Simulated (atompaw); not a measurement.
**scandium: PAW (atompaw) pseudisation with PBE, scalar-relativistic reference atom.**

The input file (atompaw 4.2.0.5):

```
Sc 21
GGA-PBE scalarrelativistic loggrid 1500 logderivrange -6 5 276
4 4 3 0 0 0
4 0 1.75
4 1 0.25
3 2 1
0 0 0
c
c
v
v
c
v
v
v
2
2.15 1.90 1.65 1.60
n
n
y
1.75
n
custom polynom gramschmidtortho sinc
bessel
1.35
2.15
1.35
2.15
2.15
2.05
PWSCFOUT
UPFDX 0.0125d0 UPFXMIN -7.d0 UPFZMESH 21.d0
END
```

Command:

```bash
atompaw < Sc.input > Sc.log
```

Output (summary file):

```
Completed calculations for Sc (AE)

 Exchange-correlation type: GGA, Perdew-Burke-Ernzerhof

 Radial integration grid is logarithmic
 r0 =   3.8866614E-04 h =   8.1619889E-03   n =      1500 rmax =   8.0000000E+01

 Scalar relativistic calculation

 AEatom converged in  42 iterations
   nz     =  21.00
   delta  =       3.708292242565E-17

 All Electron Orbital energies:
  n  l      occupancy      energy
  1  0      2.0000000E+00 -3.2321843E+02
  2  0      2.0000000E+00 -3.4886688E+01
  3  0      2.0000000E+00 -4.0697539E+00
  4  0      1.7500000E+00 -3.2106215E-01
  2  1      6.0000000E+00 -2.8560753E+01
  3  1      6.0000000E+00 -2.4957319E+00
  4  1      2.5000000E-01 -1.1913462E-01
  3  2      1.0000000E+00 -2.5927664E-01

 Total energy
   Total                    :    -1528.06262848917117

 ---
 Completed calculations for Sc (SC)

 Exchange-correlation type: GGA, Perdew-Burke-Ernzerhof

 Radial integration grid is logarithmic
 r0 =   3.8866614E-04 h =   8.1619889E-03   n =      1500 rmax =   8.0000000E+01

 Scalar relativistic calculation

 SCatom converged in   1 iterations
   nz     =  21.00
   delta  =       1.102144486038E-17

 Valence Electron Orbital energies:
  n  l      occupancy      energy
   3  0      2.0000000E+00 -4.0697539E+00
   4  0      1.7500000E+00 -3.2106215E-01
   3  1      6.0000000E+00 -2.4957319E+00
   4  1      2.5000000E-01 -1.1913462E-01
   3  2      1.0000000E+00 -2.5927664E-01

 Total energy
   Total                    :    -1528.06262849050540
   Valence                  :     -156.57361485577974

 PAW parameters:
       lmax =            2
         rc =    2.1513375647043635
        irc =         1057
   rc_shape =    1.9033898133970362
    rc_vloc =    1.6567406435191030
    rc_core =    1.6035123842975343
   Vloc: truncated form - Vps(r)=A.sin(qr)/r for r<rc
   Projector type: polynomial pseudization + Gram-Schmidt ortho.
   Sinc^2 compensation charge shape zeroed at   1.9034E+00

 Number of basis functions     6
 No.   n  nodes  l      Energy         Cp coeff         Occ
  1    3    2    0   -0.4069754E+01  0.1000000E+01  0.2000000E+01
  2    4    3    0   -0.3210621E+00  0.7227724E+01  0.1750000E+01
  3    3    1    1   -0.2495732E+01  0.1000000E+01  0.6000000E+01
  4    4    2    1   -0.1191346E+00 -0.1412692E+01  0.2500000E+00
  5    3    0    2   -0.2592766E+00  0.1000000E+01  0.1000000E+01
  6  999    1    2    0.1750000E+01  0.2078444E+00  0.0000000E+00

 Eigenvalues of overlap operator (in the basis of projectors):
    1        6.04496646E-01
    2        6.06035771E-01
    3        1.44348223E+00
    4        1.83297438E+01
    5        4.70722171E+02
    6        7.76653857E+03

 Orbital leakage outside PAW augmentation regions
   orb  is_core?  %out_of_sphere
   1 0    T           0.00
   2 0    T           0.00
   3 0    F           1.59
   4 0    F          90.31
   2 1    T           0.00
   3 1    F           3.91
   4 1    F          96.58
   3 2    F          29.88

 Summary of PAW energies
   Total valence energy     :   -156.57373239337733
   Smooth energy            :     37.14929068403540
   One center               :   -193.72302307741273
   Smooth kinetic           :     33.08471621221415
   Vloc energy              :      9.17908649168590
   Smooth exch-corr         :    -12.31124551769184
   One-center xc            :    -65.41431425217677
```

The run took about 13 s on one core of a shared server CPU.
